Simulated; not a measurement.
Reactions of CH6ClNSSi (`N[SiH](S)CCl`).

Computed with an electronic-structure code on PBE0-D4/def2-TZVP structures; ΔE is electronic, products minus reactants. CBS: MP2 limit from def2 TZ/QZ plus the TZ coupled-cluster correction, frozen cores. This one scheme is used for every species. DFT in def2-TZVPP. Elements past krypton have def2 core potentials. For Br, Ga, In outer-core shells are correlated without core-valence functions, which leaves a few kJ/mol of doubt a bond. Scalar relativity is left out up to krypton. Each species was taken in one conformer, which may not be the lowest. Close contacts that the SMILES don't draw, and that count in the energies: Ga···S 2.70 Å in `N[SiH](S)[GaH2]`.

```csv
reaction,MP2/CBS(def2) (kJ/mol),B2PLYP (kJ/mol)
`N[SiH](S)CCl` + `O=CB(S)Cl` → `N[SiH](C=O)CCl` + `SB(S)Cl`,11,10
`N[SiH](S)CCl` + `CCS` → `N[SiH2]CCl` + `SCCS`,123,120
`N[SiH](S)CCl` + `CCCCN` → `N[SiH](N)S` + `CCCCCCl`,-117,-114
`N[SiH](S)CCl` + `CN[SiH2][GaH2]` → `N[SiH](S)[GaH2]` + `CN[SiH2]CCl`,-4,0
`N[SiH](S)CCl` + `CB(C)N` → `C[SiH](N)S` + `CB(N)CCl`,-1,-3
`N[SiH](S)CCl` + `C[SiH2]C` → `C[SiH2]CCCl` + `N[SiH2]S`,50,46
`N[SiH](S)CCl` + `COB(F)Br` → `N[SiH](F)CCl` + `COB(S)Br`,-14,-12
`N[SiH](S)CCl` + `[CH3][InH][Cl]` → `N[SiH](S)Cl` + `[CH3][InH][CH2]Cl`,49,54
`N[SiH](S)CCl` + `C#C[SiH3]` → `C#C[SiH2]CCl` + `N[SiH2]S`,16,13
```

**Question.** Give the CCSD(T)/CBS values in the same order. (An estimate is asked.)

**Answer.** The program gave: 11, 120, -113, -2, -2, 47, -12, 51, 15 kJ/mol.

Largest T1 diagnostic: 0.015, for `O=CB(S)Cl`.

Wall times of runs on species here (6 to 17 atoms): PBE0-D4/def2-TZVPP single point (27 runs), 0.85 to 7 s each on 2 to 4 threads, plus one NVIDIA H100 GPU for 2 of the runs; PBE0-D4/def2-TZVP vibrational analysis (15 runs), 29 s to 3.2 min each on 2 to 4 threads, plus one NVIDIA H100 GPU for 2 of the runs. They ran on various AMD EPYC, Arm Neoverse and Intel Xeon processors (where recorded). Some hosts and some GPUs were shared, and the program was a development build.
